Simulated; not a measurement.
Results of a calculation; reference values are marked as such.
All-electron atom: Es2+ in [Rn] 5f11.

Code: a radial shooting solver on a logarithmic mesh with Libxc functionals. Model: Dirac Kohn-Sham, PBE, spin-unpolarised, spherical densities, point nucleus; open shells fill j = l - 1/2 first.

Energy parts (hartree):
part                       energy
total                 -34006.4319
kinetic                43768.7089
electron-nucleus      -89718.8687
Hartree                12494.0690
exchange-correlation    -550.3410

Orbitals (lengths in bohr, moments of r in powers of bohr; <r^-3> diverges for s and p1/2; r(max) is where P^2 peaks; r(90%) holds 90 % of the orbital's charge):
orbital  occ.  eigenvalue (hartree)    r(max)       <r^4>  r(90%)  <r^-3>  small-component weight
1s1/2       2             -5107.645  0.007033   1.303e-07  0.0227       -                1.52e-01
2s1/2       2             -981.8239   0.04315  0.00001700  0.0800       -                3.64e-02
2p1/2       2             -948.3511   0.03012   9.512e-06  0.0688       -                3.65e-02
2p3/2       4             -744.1077   0.04002  0.00002060  0.0838   46280                2.98e-02
3s1/2       2             -253.8176    0.1224   0.0006044   0.194       -                1.26e-02
3p1/2       2             -238.7131    0.1128   0.0005063   0.187       -                1.26e-02
3p3/2       4             -190.7415    0.1323   0.0008869   0.214   11860                1.06e-02
3d3/2       4             -167.7638    0.1011   0.0005503   0.191    2127                1.05e-02
3d5/2       6             -158.4933    0.1062   0.0006423   0.198    1562                1.00e-02
4s1/2       2             -67.68518    0.2716     0.01183   0.406       -                4.71e-03
4p1/2       2             -60.75650    0.2670     0.01184   0.407       -                4.60e-03
4p3/2       4             -47.79379    0.3039     0.01947   0.461    3260                3.84e-03
4d3/2       4             -37.06905    0.2906     0.01957   0.463   557.4                3.63e-03
4d5/2       6             -34.75947    0.3008     0.02231   0.479   397.3                3.45e-03
4f5/2       6             -20.62839    0.2516     0.02107   0.473   102.5                3.11e-03
4f7/2       8             -19.99114    0.2560     0.02242   0.480   94.92                3.03e-03
5s1/2       2             -15.85503    0.5538      0.1952   0.815       -                1.62e-03
5p1/2       2             -13.02765    0.5660      0.2271   0.848       -                1.52e-03
5p3/2       4              -9.70491    0.6397      0.3789   0.963   830.2                1.23e-03
5d3/2       4              -5.62241    0.6786      0.5921    1.08   121.2                1.01e-03
5d5/2       6              -5.13110    0.7018      0.6889    1.12   84.65                9.51e-04
6s1/2       2              -2.65557     1.165       4.845    1.82       -                3.88e-04
6p1/2       2              -1.82541     1.266       7.924    2.06       -                3.08e-04
6p3/2       4              -1.31714     1.484       16.17    2.47   117.1                2.14e-04
5f5/2       6              -0.72319    0.8405       5.591    1.82   11.19                4.90e-04
5f7/2       5              -0.65755    0.8586       6.801    1.91   9.947                4.62e-04

The highest occupied level is 5f7/2 at -17.893 eV. For comparison, the ionisation energy in NIST's Atomic Spectra Database is 22.7 eV (semi-empirical). In exact Kohn-Sham theory the highest level is minus the ionisation energy, but local and semilocal functionals leave it too shallow, through self-interaction and a potential that decays too fast; potentials with the right tail come closer. Summed over all electrons, <r^2> = 53.42 bohr^2, which gives a Langevin (diamagnetic) susceptibility term of -42.3 x 10^-6 cm^3/mol. The density falls to 0.001 e/bohr^3 at r = 3.56 bohr.

Beside tabulated values, note that spin-unpolarised runs miss the spin-polarisation part of the exchange energy of open shells.

The run behind this took 0.21 s on one thread (processor not recorded).
